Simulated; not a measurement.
The table gives one normalised radial function P(r) = r R(r) of Fl in [Rn] 5f14 6d10 7s2 7p(up 1.5, down 0.5) (r in bohr). All-electron calculation, non-relativistic Kohn-Sham, TPSS, spin-polarised, spherical densities, point nucleus; meta-GGA in the generalised Kohn-Sham scheme; relativity is left out, which matters for an element this heavy. Program: a radial shooting solver on a logarithmic mesh with Libxc functionals.

| r | P |
|---|---|
| 0.0005166 | 0.0001 |
| 0.0006111 | 0.0002 |
| 0.0007172 | 0.0002 |
| 0.0008416 | 0.0003 |
| 0.0009955 | 0.0005 |
| 0.001168 | 0.0006 |
| 0.001371 | 0.0009 |
| 0.001622 | 0.0012 |
| 0.001903 | 0.0016 |
| 0.002233 | 0.0022 |
| 0.002642 | 0.0030 |
| 0.0031 | 0.0040 |
| 0.003638 | 0.0053 |
| 0.004304 | 0.0071 |
| 0.005051 | 0.0094 |
| 0.005927 | 0.0123 |
| 0.007011 | 0.0161 |
| 0.008228 | 0.0207 |
| 0.009656 | 0.0261 |
| 0.01142 | 0.0328 |
| 0.0134 | 0.0398 |
| 0.01573 | 0.0473 |
| 0.01861 | 0.0547 |
| 0.02184 | 0.0603 |
| 0.02562 | 0.0630 |
| 0.03031 | 0.0608 |
| 0.03557 | 0.0520 |
| 0.04174 | 0.0352 |
| 0.04938 | 0.0090 |
| 0.05795 | -0.0219 |
| 0.068 | -0.0537 |
| 0.08044 | -0.0791 |
| 0.0944 | -0.0861 |
| 0.1108 | -0.0686 |
| 0.131 | -0.0227 |
| 0.1538 | 0.0372 |
| 0.1805 | 0.0925 |
| 0.2135 | 0.1180 |
| 0.2505 | 0.0919 |
| 0.294 | 0.0179 |
| 0.3478 | -0.0822 |
| 0.4081 | -0.1530 |
| 0.4789 | -0.1584 |
| 0.5665 | -0.0794 |
| 0.6648 | 0.0502 |
| 0.7802 | 0.1796 |
| 0.9229 | 0.2558 |
| 1.083 | 0.2361 |
| 1.271 | 0.1258 |
| 1.503 | -0.0542 |
| 1.764 | -0.2434 |
| 2.07 | -0.4094 |
| 2.449 | -0.5292 |
| 2.874 | -0.5798 |
| 3.373 | -0.5696 |
| 3.99 | -0.5044 |
| 4.682 | -0.4084 |
| 5.495 | -0.3033 |
| 6.5 | -0.2023 |
| 7.628 | -0.1245 |
| 8.951 | -0.0683 |
| 10.59 | -0.0316 |
| 12.43 | -0.0130 |

Which n and l does it have? It may be an empty orbital.

Answer. n = 7, l = 1: the number of nodes gives n - l - 1 = 5, the rise at small r (about r^(l+1)) gives l, and the extent must fit the shell. The curve is that of 7p down; the table hardly tells the two spins apart. 7p down: eigenvalue -3.200 eV, 5 radial nodes at r = 0.0519, 0.140, 0.303, 0.627, 1.43 bohr, <r> = 3.72 bohr, 90 % of the charge inside 5.61 bohr.

Cost: the run behind this took 0.36 s (wall time) on one thread (processor not recorded).
